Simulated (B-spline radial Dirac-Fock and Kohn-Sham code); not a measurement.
Radiative decay of the 3d3/2 hole in Rf⁴⁺

System: the Rf⁴⁺ ion, [Rn] 5f14 (predicted ground configuration).

The computed values come from an atomic code on a B-spline grid: independent-particle rates on relativistic LDA orbitals of the hole state (multipoles up to L = 3, Coulomb Auger matrix elements, transition energies from Dirac-Fock).

```
       line  multipole  energy (eV)  width (meV)  share (%)
Mζ2 (M4-N2)         E1       3275.9         16.3       3.94
      M4-N3         E1       3749.2         1.18      0.284
 Mβ (M4-N6)         E1       4613.3          347       83.6
      M4-O2         E1       4875.2         4.11      0.991
      M4-O3         E1       4999.6        0.300     0.0723
      M4-P2         E1       5279.6        0.747      0.180
      M4-O6         E1       5310.7         45.4       10.9
```

The listed lines hold 99.9 % of the radiative rate. The radiative width is 0.415 eV in the length form and 0.418 eV in the velocity form; the two differ because the transition energies are not eigenvalue differences of the potential that gave the orbitals.
